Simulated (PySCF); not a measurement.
C₆H₉Br.
SMILES: `CC[C@@]12C[C@@H]1[C@@H]2Br`

A PySCF run (density fitting, gas phase, GFN2-xTB geometry) gave HOMO -7.43 eV, LUMO 0.11 eV, dipole 3.32 D.

Problem. Which of these levels was it?
A. PBE0/pcseg-1
B. PBE0/cc-pVDZ
C. OLYP/pcSseg-1
D. PBE0/def2-SVPD
E. PBE0/pcSseg-1

Solution. D. It is PBE0/def2-SVPD. All candidates on this geometry:

| level and settings | kind | basis functions | SCF cycles | E (Eh) | HOMO (eV) | LUMO (eV) | dipole (D) |
| --- | --- | --- | --- | --- | --- | --- | --- |
| OLYP/pcSseg-1, fitting basis def2-qzvpp-jkfit, energy threshold 1e-06 Eh | GGA | 188 | 8 | -2808.4769 | -5.91 | -0.35 | 3.10 |
| PBE0/def2-SVPD | global hybrid | 233 | 11 | -2807.1031 | -7.43 | 0.11 | 3.32 |
| PBE0/pcSseg-1 | global hybrid | 188 | 12 | -2807.2578 | -7.37 | 0.45 | 3.24 |
| PBE0/pcseg-1, start guess huckel | global hybrid | 156 | 14 | -2807.2147 | -7.38 | 0.48 | 3.25 |
| PBE0/cc-pVDZ | global hybrid | 156 | 11 | -2807.5495 | -7.26 | 0.62 | 3.17 |

The nearest other candidate, by the summed differences of HOMO and LUMO, is PBE0/pcSseg-1: its HOMO differs by +0.06 eV and its LUMO by +0.34 eV. Cycle counts include a coarse-grid stage where the run had one.

The values belong to the conformer `[CH3:1][CH2:2][C@@:3]12[CH2:4][C@@H:5]1[C@@H:6]2[Br:7]`: C1–C2–C3–C4 90°.

Wall-clock times with 16 atoms in the input: PBE0/cc-pVDZ NMR shielding, 22 s; PBE0/pcseg-1 NMR shielding, 26 s; OLYP/pcSseg-1 NMR shielding, 28 s; PBE0/pcSseg-1 NMR shielding, 29 s; TDDFT PBE0/def2-SVPD, 48 s. They ran on one thread of Arm Neoverse V1. This isn't a like-for-like benchmark. The hosts were shared, so the times are rough.
